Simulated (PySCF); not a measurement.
CH5N2S, charge +1. Atoms are numbered in the order given.

```xyz
9

N      1.2458    -0.9763     0.0000
C      0.1443    -0.2175     0.0000
N     -1.1182    -1.0976     0.0000
S     -0.0543     1.3856     0.0000
H      1.2559    -1.9921     0.0000
H      2.1472    -0.5039     0.0000
H     -1.9247    -0.4532     0.0000
H     -1.1847    -1.6988     0.8386
H     -1.1847    -1.6988    -0.8386
```
Charge +1, spin multiplicity 1.

Coordinates come from a B3LYP-D3(BJ)/def2-SVP optimisation. The isomer is the one that the SMILES or the coordinates give; other isomers of the formula were not compared. One conformer was computed; it need not be the lowest.

Method: PBE/def2-TZVP in PySCF.

ESP charges are fitted to the potential on shells at 1.4 to 2.0 van der Waals radii. Atomic charges (e):

```
atom    IAO  ESP fit  meta-Löwdin  Mulliken  Löwdin
----  -----  -------  -----------  --------  ------
N1    -0.42    -0.55        -0.33     -0.31    0.06
C2     0.06     0.17         0.07      0.10   -0.71
N3    -0.36    -0.54        -0.24     -0.26    0.16
S4     0.03    -0.01        -0.01     -0.06    0.43
H5     0.31     0.39         0.27      0.27    0.19
H6     0.34     0.38         0.30      0.31    0.21
H7     0.36     0.34         0.32      0.33    0.22
H8     0.34     0.41         0.31      0.32    0.22
H9     0.34     0.41         0.31      0.32    0.22
```

Computed Mayer and Wiberg (Löwdin basis) orders of the bonds:
```
bond   Mayer  Wiberg
-----  -----  ------
N1–C2   1.34    1.81
C2–N3   0.84    1.14
C2–S4   2.12    2.53
N1–H5   0.88    0.90
N1–H6   0.88    0.89
N3–H7   0.86    0.88
N3–H8   0.86    0.89
N3–H9   0.86    0.89
```
